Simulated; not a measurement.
Values are calculated unless marked as measured or tabulated.
Species: the cerium ion Ce3+. Configuration: [Xe] 4f1.

Level of theory: scalar-relativistic Kohn-Sham, SCAN, spin-polarised, spherical densities, finite nucleus; open shells are filled with parallel spins first (spin-orbit coupling, left out, can overturn this in heavy ions); meta-GGA in the generalised Kohn-Sham scheme; Fermi nuclear charge, rms radius 4.8771 fm (a radial shooting solver on a logarithmic mesh with Libxc functionals).

Energy parts (eV):
total: -241101.16
kinetic: 255539.84
electron-nucleus: -582672.71
Hartree: 91738.58
exchange-correlation: -5706.86

Orbitals (lengths in bohr, moments of r in powers of bohr; r(max) is where P^2 peaks):
\begin{tabular}{lrrrrr}
orbital & occ. & eigenvalue (eV) & <r^4> & r(max) & <r^2> \\ \hline
1s up & 1 & -40355.91 & 1.778e-06 & 0.01574 & 0.0008210 \\
1s down & 1 & -40355.91 & 1.778e-06 & 0.01574 & 0.0008210 \\
2s up & 1 & -6501.422 & 0.0002929 & 0.08897 & 0.01305 \\
2s down & 1 & -6501.418 & 0.0002929 & 0.08897 & 0.01305 \\
2p up & 3 & -5821.190 & 0.0002148 & 0.07170 & 0.01041 \\
2p down & 3 & -5821.188 & 0.0002148 & 0.07170 & 0.01041 \\
3s up & 1 & -1426.951 & 0.01183 & 0.2542 & 0.08837 \\
3s down & 1 & -1426.631 & 0.01182 & 0.2541 & 0.08834 \\
3p up & 3 & -1208.909 & 0.01241 & 0.2490 & 0.08855 \\
3p down & 3 & -1208.579 & 0.01240 & 0.2489 & 0.08851 \\
3d up & 5 & -899.8840 & 0.01037 & 0.2055 & 0.07585 \\
3d down & 5 & -899.6120 & 0.01035 & 0.2055 & 0.07580 \\
4s up & 1 & -310.9080 & 0.3047 & 0.5933 & 0.4580 \\
4s down & 1 & -309.9788 & 0.3046 & 0.5931 & 0.4579 \\
4p up & 3 & -239.3210 & 0.4001 & 0.6191 & 0.5174 \\
4p down & 3 & -238.3605 & 0.4001 & 0.6190 & 0.5172 \\
4d up & 5 & -136.1446 & 0.6740 & 0.6522 & 0.6431 \\
4d down & 5 & -135.1241 & 0.6757 & 0.6520 & 0.6434 \\
4f up & 1 & -28.3362 & 4.911 & 0.7051 & 1.422 \\
5s up & 1 & -65.0397 & 9.343 & 1.370 & 2.541 \\
5s down & 1 & -64.4730 & 9.526 & 1.375 & 2.564 \\
5p up & 3 & -46.7099 & 15.91 & 1.530 & 3.283 \\
5p down & 3 & -46.2616 & 16.22 & 1.535 & 3.314 \\
\end{tabular}

The highest occupied level is 4f up at -28.336 eV. The density falls to 0.001 e/bohr^3 at r = 3.45 bohr. Summed over all electrons, <r^2> = 38.33 bohr^2, which gives a Langevin (diamagnetic) susceptibility term of -30.4 x 10^-6 cm^3/mol. Spin moment in Bohr magnetons: 1. The spin density at the nucleus is 0.377 e/bohr^3 (1s 0.005, 2s -0.086, 3s -1.766, 4s -0.063, 5s 2.286).

Empty levels of this run are not shown, since the potential may be unsettled where no density lies.

The calculation behind this needed 0.25 s of wall time on one thread (processor not recorded).
